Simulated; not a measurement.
Reaction (ligand exchange at a Zn–C bond): `B[CH]([SiH3])[ZnH]` + NH₃ → `[NH2][ZnH]` + `BC[SiH3]`

Program: an electronic-structure code. Geometries: PBE0-D4/def2-TZVP. ΔE: electronic, gas phase. CCSD(T)/CBS is the MP2 limit (def2-TZVPP, def2-QZVPP) plus CCSD(T) − MP2 in def2-TZVPP, frozen cores. This one scheme is used for every species. Functionals use def2-TZVPP. B3LYP here is the variant with VWN-RPA as its local correlation; programs differ in this. Scalar relativity is left out up to krypton.

`B[CH]([SiH3])[ZnH]`:

Cartesian coordinates in Å:
```
B -1.562 0.423 0.049
C -0.135 0.331 0.536
Si 1.244 0.548 -0.701
Zn -0.157 -1.622 0.884
H -1.847 0.068 -1.065
H -2.451 0.784 0.771
H 0.075 0.778 1.514
H 2.550 0.031 -0.194
H 1.448 1.982 -1.042
H 0.917 -0.199 -1.947
H -0.082 -3.124 1.195
```

NH₃:

```xyz
4

N     0.143   -0.218    0.107
H    -0.229   -0.428   -0.811
H    -0.640    0.041    0.694
H     0.726    0.605    0.010
```

`[NH2][ZnH]`:

```xyz
5

N    -0.533    0.547   -0.338
Zn    0.585   -0.543    0.591
H    -1.394    0.181   -0.716
H    -0.155    1.219   -0.989
H     1.497   -1.405    1.453
```

`BC[SiH3]`:

```xyz
10

B     1.411    0.586    0.040
C     0.065    0.373    0.739
Si   -1.010   -0.624   -0.464
H     2.284   -0.229    0.135
H     1.587    1.534   -0.671
H    -0.510    1.286    0.925
H     0.103   -0.246    1.640
H    -0.401   -1.950   -0.742
H    -2.347   -0.831    0.149
H    -1.182    0.100   -1.750
```

Question: Is it downhill or uphill in electronic energy at CCSD(T)/CBS, and by how much? (An estimate is asked.)

Answer: The calculation gave: Uphill: ΔE = +0.15 eV.

Question: What do these levels give: B3LYP-D4, B2PLYP, PBE, r2SCAN, HF/def2-TZVPP, HF/def2-QZVPP? (Best estimate.)

Answer: the program gave: B3LYP-D4 0.10, B2PLYP 0.07, PBE 0.11, r2SCAN 0.11, HF/def2-TZVPP 0.01, HF/def2-QZVPP 0.00 eV.

Largest T1 diagnostic among the species: 0.016.

The D4 term adds +0.07 eV with B3LYP and +0.04 eV with PBE0; it sums over pairs of atoms, weighted by their polarisabilities, and B3LYP, whose exchange is more repulsive, gets the larger term. In def2-TZVPP, CCSD(T) changes the Hartree–Fock value by +0.16 eV (the triples alone add +0.04 eV) and MP2 changes it by +0.16 eV.

Wall-clock times of runs on species here (4 to 11 atoms): PBE0-D4/def2-TZVPP single point (4 runs), 0.46 to 3.4 s each on 2 to 4 threads; B3LYP-D4/def2-TZVPP single point (4 runs), 0.83 to 5.5 s each on 2 to 4 threads; CCSD(T)/def2-QZVPP single point, 10 s on 2 threads; MP2/def2-QZVPP single point, 18 s on 2 threads; CCSD(T)/def2-TZVPP single point (2 runs), 1.6 to 42 s each on 2 threads; PBE0-D4/def2-TZVP vibrational analysis (3 runs), 7.5 to 96 s each on 2 threads. They ran on various AMD EPYC and Arm Neoverse processors (where recorded). Some hosts were shared with other jobs. The program was a development build.
